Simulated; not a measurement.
Values are calculated unless marked as measured or tabulated.
Q: Ionisation of Bh2+, [Rn] 5f14 6d4 7s1, to Bh3+, [Rn] 5f14 6d4, under several functionals. Scalar-relativistic Kohn-Sham, spin-polarised, spherical densities, point nucleus; open shells are filled with parallel spins first (spin-orbit coupling, left out, can overturn this in heavy ions); a radial shooting solver on a logarithmic mesh with Libxc functionals. Known Delta-SCF values: LDA (Slater exchange, VWN5 correlation) 28.342 eV; exchange-only PBE 27.544 eV; LDA (Slater exchange, Perdew-Wang correlation) 28.338 eV. What does BLYP give, and what is its highest occupied eigenvalue?

A: 27.853 eV by Delta-SCF; the 6d eigenvalue is -22.397 eV. NIST: 26.7 eV (semi-empirical).

Run times: 18 timed runs behind this took 0.49 to 0.53 s of wall time each (median 0.51 s), on one thread (processor not recorded).
